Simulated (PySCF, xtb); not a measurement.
DMAc (C4H9NO), SMILES CN(C)C(C)=O.

GFN2-xTB in xtb at its own geometry gives an orbital gap of 5.09 eV and a dipole moment of 4.53 D.

Geometry optimised at B3LYP-D3(BJ)/def2-SVP.

### Question
What does B3LYP/def2-TZVP (PySCF) give? (The exact figures need the calculation; the answer reports its results.)

### Answer
gap 7.21 eV (levels -6.71 and 0.50 eV), dipole 3.79 D.
